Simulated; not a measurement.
WO2(SMe)2 (C2H6O2S2W), relaxed as a singlet with RKS PBE-D4/def2-SVP, starting from the GFN2-xTB geometry. Force threshold 0.02 eV/Å.

In the def2 sets W takes a core potential; there is no spin–orbit coupling. The relaxation made no stability test and no search for a lower SCF solution. No other spin state of charge 0 was run.

Start:

```xyz
13

C    -0.957   -2.268    0.965
C     0.898    1.857   -1.751
O     0.423    0.295    2.521
O    -1.341    0.994    0.333
S     0.429   -1.634   -0.084
S     1.808    1.816   -0.139
W     0.171    0.503    0.876
H    -0.646   -2.239    2.013
H    -1.152   -3.295    0.658
H    -1.846   -1.648    0.797
H     0.599    0.844   -2.042
H     1.583    2.262   -2.494
H     0.031    2.512   -1.654
```

```tsv
step	energy (eV)	largest force component (eV/Å)	SCF passes
1	-29740.6149	4.864	24
2	-29740.9973	1.009	34
3 (rejected)	-29740.9031	2.303	35
4	-29741.0481	0.624	24
5	-29741.0871	0.257	30
6	-29741.0975	0.202	23
7	-29741.1032	0.152	23
8	-29741.1084	0.093	30
9	-29741.1114	0.065	24
10 (rejected)	-29741.1069	0.476	30
11	-29741.1134	0.023	24
13	-29741.1172	0.131	24
15	-29741.1223	0.258	29
17	-29741.1341	0.055	23
19 (rejected)	-29741.1420	0.403	29
21	-29741.1607	0.117	24
23	-29741.1708	0.349	30
25	-29741.1978	0.180	29
27	-29741.2013	0.075	24
29	-29741.2078	0.059	24
31 (rejected)	-29741.2009	0.494	30
33 (rejected)	-29741.2103	0.126	23
35	-29741.2120	0.045	23
37	-29741.2123	0.023	24
39	-29741.2124	0.019	24
40	-29741.2125	0.018	23
```

Force components are those of the run's own axes.

End:

Cartesian coordinates in Å:
```
C -0.8534 -2.0648 0.3460
C 0.4504 1.4360 -1.6894
O 1.3786 1.1660 2.9010
O -1.0695 1.1782 1.3835
S 0.5552 -1.7044 1.4815
S 1.7249 1.5495 -0.3609
W 0.5743 0.6394 1.4672
H -1.7705 -1.5515 0.6927
H -1.0041 -3.1605 0.3732
H -0.6185 -1.7625 -0.6922
H 0.2992 0.3859 -2.0040
H 0.8410 2.0138 -2.5486
H -0.5075 1.8748 -1.3500
```

By distances, no bond broke or formed. The bond that changes most is O4–W7, from 1.68 to 1.73 Å (atoms count from 1).

The force fell under the threshold at step 30, but the optimiser went on and released 0.003 eV more. No frequencies were taken in this run, so the end may be a saddle point.

It took 82 s on 4 threads of Arm Neoverse V1 on a shared host.
